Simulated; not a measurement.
Results of a calculation; reference values are marked as such.
Species: Nb37+. Configuration: [He] 2s2. Code: a radial shooting solver on a logarithmic mesh with Libxc functionals. Model: scalar-relativistic Kohn-Sham, RPBE, spin-polarised, spherical densities, point nucleus.

Radial electron density D(r) = 4 pi r^2 rho(r):

```
   r/bohr * D(r) (the largest magnitude, 48.4, reaches the edge; | marks zero)
 0.001227 |*
 0.001487 | *
 0.001802 |  *
 0.002183 |   *
 0.002624 |    *
 0.003179 |      *
 0.003852 |        *
 0.004668 |           *
 0.005656 |               *
 0.006853 |                    *
 0.008237 |                          *
 0.009981 |                                *
  0.01209 |                                       *
  0.01465 |                                              *
  0.01775 |                                                   *
  0.02151 |                                                      *
  0.02586 |                                                     *
  0.03133 |                                                *
  0.03796 |                                       *
    0.046 |                             *
  0.05574 |                   *
  0.06753 |             *
  0.08183 |             *
  0.09836 |               *
   0.1192 |                 *
   0.1444 |                *
    0.175 |           *
    0.212 |      *
   0.2569 |  *
   0.3088 |*
   0.3741 *
   0.4533 *
```

D(r) has 2 maxima, at r = 0.0226, 0.124 bohr, and minima at 0.0774 bohr, inside which lie 2.07 electrons.

Run time: the run behind this took 0.08 s on one thread (processor not recorded).
